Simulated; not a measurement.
Consider the formal exchange of groups at a B–Al bond: `[BH2][Al]([NH2])[NH2]` + `C#CC` → `BCC#C` + `[NH2][AlH][NH2]`.

Program: an electronic-structure code. Geometries: PBE0-D4/def2-TZVP. ΔE: electronic, gas phase. CBS: MP2 limit from def2 TZ/QZ plus the TZ coupled-cluster correction, frozen cores. This one scheme is used for every species. Functionals use def2-TZVPP. One conformer a species, not always the lowest.

```json
{"species": "`[BH2][Al]([NH2])[NH2]`", "BLYP energy (Eh)": "-380.43996"}
{"species": "`C#CC`", "BLYP energy (Eh)": "-116.64788"}
{"species": "`BCC#C`", "BLYP energy (Eh)": "-142.06306"}
{"species": "`[NH2][AlH][NH2]`", "BLYP energy (Eh)": "-355.03750"}
```

**Question.** Work out ΔE.

**Answer.** ΔE = (-142.06306) + (-355.03750) − (-380.43996) − (-116.64788) = -0.01272 Eh = -8.0 kcal/mol. CCSD(T)/CBS gives -8.2 kcal/mol.

Largest T1 diagnostic among the species: 0.012.

From BLYP to BHLYP (50 % exact exchange), in def2-TZVPP and without D4, ΔE moves by −1.3 kcal/mol. Leaving LDA and LC-ωPBE aside and taking each functional with its dispersion term where it has one, the values, not all of them listed here, spread over 3.8 kcal/mol, from B97M-V to PBE-D4. LDA lies −2.3 kcal/mol from PBE without D4.

Wall times of runs on species here (7 to 10 atoms): PBE-D4/def2-TZVPP single point (4 runs), 0.7 to 3.3 s each; PBE0-D4/def2-TZVP vibrational analysis (4 runs), 21 s to 2.1 min each. They ran on 2 to 4 threads of various Arm Neoverse and Intel Xeon processors. The hosts were shared with other jobs. The program was a development build.
